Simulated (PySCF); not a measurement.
Al(H)(Cl)2(NH3) (AlCl2H4N), SMILES N.[Cl][AlH][Cl] (of its parts, which are bonded in the computed structure), neutral, multiplicity 1.

Coordinates come from a PBE0-D3(BJ)/def2-SVP optimisation.

Calculation: PySCF with r2SCAN/def2-TZVP.

Symmetry labels are those of the subgroup Cs that the program uses (full group Cs).

Task: List the valence orbital energies around the gap with their symmetry. (Estimate from the structure and the level; the computed values follow.)

Result: 
| orbital | symmetry | energy (eV) |
|---|---|---|
| HOMO−7 | A' | -11.85 |
| HOMO−6 | A' | -9.69 |
| HOMO−5 | A" | -8.91 |
| HOMO−4 | A' | -8.38 |
| HOMO−3 | A' | -7.82 |
| HOMO−2 | A" | -7.65 |
| HOMO−1 | A" | -7.42 |
| HOMO | A' | -7.26 |
| LUMO | A' | -0.47 |
| LUMO+1 | A' | 0.47 |
| LUMO+2 | A" | 0.96 |
| LUMO+3 | A' | 1.48 |
